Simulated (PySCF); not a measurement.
# Dipole polarisabilities along the 6p block, charge +2

Calculated with PySCF 2.14 for the ground configurations, without spin-orbit coupling: coupled response for Hartree-Fock and DFT, finite fields for MP2 and CCSD(T), with Pb 5s2 5p6 5d10; Bi 5s2 5p6 5d10; Po 5s2 5p6 5d10; At 5s2 5p6 5d10; Rn 5s2 5p6 5d10 frozen. Mean α in bohr³, C₆ of like pairs in atomic units.

```json
{"species": "Tl²⁺ [Xe] 4f14 5d10 6s1 (aug-cc-pVTZ-PP with one added diffuse shell each of d, f type with ECP60MDF, ECP)", "α UHF": "14.63", "α PBE": "12.13", "α PBE0": "n/a", "α MP2": "n/a", "α CCSD(T)": "n/a", "C₆ UHF": "82.43", "C₆ PBE": "71.83", "C₆ PBE0": "n/a"}
{"species": "Pb²⁺ [Xe] 4f14 5d10 6s2 (aug-cc-pVTZ-PP with one added diffuse shell each of d, f type with ECP60MDF, ECP)", "α UHF": "15.56", "α PBE": "13.30", "α PBE0": "13.74", "α MP2": "15.29", "α CCSD(T)": "15.14", "C₆ UHF": "100.7", "C₆ PBE": "85.88", "C₆ PBE0": "88.66"}
{"species": "Bi²⁺ [Xe] 4f14 5d10 6s2 6p1 (aug-cc-pVTZ-PP with one added diffuse shell each of d, f type with ECP60MDF, ECP)", "α UHF": "16.99", "α PBE": "16.03", "α PBE0": "16.11", "α MP2": "16.91", "α CCSD(T)": "16.90", "C₆ UHF": "120.6", "C₆ PBE": "112.2", "C₆ PBE0": "113.0"}
{"species": "Po²⁺ [Xe] 4f14 5d10 6s2 6p2 (aug-cc-pVTZ-PP with one added diffuse shell each of d, f type with ECP60MDF, ECP)", "α UHF": "16.77", "α PBE": "16.49", "α PBE0": "16.40", "α MP2": "16.77", "α CCSD(T)": "16.80", "C₆ UHF": "126.7", "C₆ PBE": "123.5", "C₆ PBE0": "123.0"}
{"species": "At²⁺ [Xe] 4f14 5d10 6s2 6p3 (aug-cc-pVTZ-PP with one added diffuse shell each of d, f type with ECP60MDF, ECP)", "α UHF": "15.92", "α PBE": "16.02", "α PBE0": "15.85", "α MP2": "15.97", "α CCSD(T)": "16.00", "C₆ UHF": "126.8", "C₆ PBE": "127.1", "C₆ PBE0": "125.7"}
{"species": "Rn²⁺ [Xe] 4f14 5d10 6s2 6p4 (aug-cc-pVTZ-PP with one added diffuse shell each of d, f type with ECP60MDF, ECP)", "α UHF": "15.28", "α PBE": "15.56", "α PBE0": "15.38", "α MP2": "15.41", "α CCSD(T)": "15.41", "C₆ UHF": "126.7", "C₆ PBE": "129.2", "C₆ PBE0": "127.4"}
```
